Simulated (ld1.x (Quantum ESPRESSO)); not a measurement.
Configuration tests for Ni (Z = 28) (TM)

* Element: nickel (Ni)
* Generator: ld1.x (Quantum ESPRESSO) 7.5
* Type: norm-conserving Troullier–Martins (Kleinman–Bylander form)
* Functional: LDA (PZ)
* Relativity: scalar-relativistic
* Frozen core: [Ne]
* Valence charge: 18
* Reference configuration: 3s2 3p6 3d8 4s1 4p0 (charge +1)
* Partial waves: 3p (bound): rc 1.05 bohr; 3d (bound): rc 0.95 bohr; 3s (bound): rc 1.15 bohr
* Local potential: the s channel
* Core correction: Bessel-smoothed model core inside 0.50 bohr

Occupied shells without a wave of their own: 4s. They enter only through the test configuration that unscreens the potential, and ld1.x also counts them in the model core charge.

Energies are relative to the spin-unpolarised reference configuration 3s2 3p6 3d8 4s1 4p0; without spin polarisation the order of configurations can differ from experiment. Spin-polarised rows fill each open shell by Hund’s rule, majority spin first. Not all tests gave a result: 1 of 9 tests not solved or not reliable. Left out of the table: 3s2 3p6 3d7 4s2 4p0 (solver errors, printed error +1.3 eV).

ld1.x takes every shell without a wave as core, so the model core holds the 4s electrons as well and exchange and correlation see them twice. This cancels in the reference configuration, but the file is broken for other ones, and its errors say nothing about a proper core correction.

```
               valence configuration  charge  ΔE all-electron (eV)  error AE − PS (meV)
                 3s2 3p6 3d8 4s2 4p0       0                -9.601                 +658
                 3s2 3p6 3d8 4s0 4p0      +2                17.659                -1448
                 3s2 3p6 3d7 4s0 4p0      +3                55.458                -2224
                 3s2 3p6 3d9 4s0 4p0      +1                -3.038                 -809
                 3s2 3p6 3d8 4s0 4p2       0                 0.077                 -832
             3s2 3p6 3d8.5 4s1.5 4p0       0               -10.802                 +258
3s2 3p6 3d8 4s1 4p0 (spin-polarised)      +1                -1.369                 +1.5
3s2 3p6 3d8 4s2 4p0 (spin-polarised)       0               -10.513                 +691
```

Levels in the configuration 3s2 3p6 3d9 4s0 4p0:

```
level  all-electron (eV)  pseudo (eV)
   3s           -113.866     -114.425
   3p            -74.780      -75.319
   3d            -13.300      -13.814
```

The potential misses its own reference levels by up to 1.0 eV.

Run time: the calculation behind this took 1.9 s (wall time) on one thread (processor not recorded).
